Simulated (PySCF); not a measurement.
Isomers C$_{7}$H$_{6}$F$_{2}$:

A. `C#CCC(=C)C=C(F)F`
B. `c1(C(F)F)ccccc1`
C. SMILES C=C(C)C#C/C(F)=C\F

Spectrum 1. 1H NMR (300 MHz, computed): δ 5.96 (br s, 1H), 5.50 (br s, 1H), 5.34 (m, 1H), 3.35 (d, 2H), 1.74 (t, 1H). 13C{1H} NMR (computed): δ 169.6 (C), 140.9 (C), 124.0 (CH2), 91.1 (CH), 84.7 (C), 80.6 (CH), 26.0 (CH2).

Spectrum 2. 1H NMR (300 MHz, computed): δ 7.87 (m, 1H), 5.86 (m, 1H), 5.78 (m, 1H), 2.10 (s, 3H). 13C{1H} NMR (computed): δ 160.4 (CH), 147.6 (C), 133.3 (C), 132.0 (CH2), 115.3 (C), 84.6 (C), 25.7 (CH3).

Spectrum 3. 1H NMR (300 MHz, computed): δ 7.93 (m, 2H), 7.81 (m, 1H), 7.80 (m, 2H), 6.79 (m, 1H). 13C{1H} NMR (computed): δ 142.4 (C), 136.5 (CH), 134.2 (CH), 133.0 (CH), 122.8 (CH).

Isolated molecule, a single conformation, rapidly exchanging positions averaged, relativity neglected. Geometry: GFN2-xTB; GIAO PBE0/pcSseg-1 shieldings; PySCF 2.14.0 with density-fitted response routines.

Referencing at the same level of theory: 1H (31.72 ppm), 13C (186.93 ppm) against TMS. Splittings of carbon signals by F and P are missing where no couplings were computed. Where no couplings were computed, multiplicities follow the n + 1 count of equivalent neighbours, and m marks all less simple cases (inequivalent or close neighbours, rings, F or P nearby). Shifts are as computed. Against solution values, carbons near 30 ppm lie about +3 ppm off and those near 130 ppm about +5 ppm. Of 1309 compounds with measured shifts, 239 miss one by over three times the rms of a fit or turn the order of signals round; such compounds aren't used in these exercises.

Which spectrum belongs to which compound?

Answers

1–A, 2–C, 3–B.

- Spectrum 1 (A): 7 13C signals; δC 140.9 is a fully substituted alkene carbon; δC 124.0 is a terminal =CH2 carbon.
- Spectrum 2 (C): 7 13C signals; δC 160.4 is an alkene CH; δC 147.6 is a fully substituted alkene carbon.
- Spectrum 3 (B): 5 13C signals; δC 136.5 is an aromatic CH; δC 134.2 is an aromatic CH.

Cost: 3 timed runs behind this (PBE0/pcSseg-1 NMR shielding; inputs of 15 atoms) took 25 to 49 s of wall time each, on one thread of Arm Neoverse N1 (where recorded). Some hosts were shared with other jobs, which can slow a run.
